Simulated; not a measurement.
System: C2H6Be, charge 1, doublet. C2H6Be+ (parent SMILES [CH3][Be][CH3], doublet).
B3LYP-D3(BJ)/def2-TZVP minimum from the program:
```xyz
9

Be     0.0000     0.0000     0.0000
C      1.3761     0.1783    -1.1043
H      1.9740    -0.7122    -0.9041
H      1.8307     1.1182    -0.7871
H      0.9050     0.2043    -2.0882
C     -1.3761    -0.1783     1.1043
H     -1.8444    -1.1062     0.7720
H     -1.9620     0.7238     0.9210
H     -0.9034    -0.2279     2.0865
```
Charge +1, spin multiplicity 2.

Total energies in def2-SVP, 15 correlated electrons, 3 frozen orbitals. Radicals and triplets start from unrestricted determinants; spin-orbit coupling is neglected. Cores are frozen in correlated methods. No relativity. The UHF reference of C2H6Be+ (parent SMILES [CH3][Be][CH3], doublet) is spin-contaminated (<S^2> 0.08 over the pure value). The determinant of C2H6Be+ (parent SMILES [CH3][Be][CH3], doublet) is a saddle point of the SCF energy; a lower one exists, which strains HF and MP2. The spin of C2H6Be+ (parent SMILES [CH3][Be][CH3], doublet) was assumed, and the determinant used is the one with the lower CCSD energy, not the one with the lowest HF energy.

```
method    program  energy (Eh)  minus CCSDT(Q) (mEh)
--------  -------  -----------  --------------------
HF        unnamed    -93.44921                357.00
MP2       unnamed    -93.75049                 55.71
CCSD      unnamed    -93.79466                 11.55
CCSD(T)   unnamed    -93.80441                  1.80
CCSDT(Q)  unnamed    -93.80621                  0.00
```

Rough core times of the program's runs on a shared machine: CCSD(T) 30 s, CCSDT(Q) 7 min.
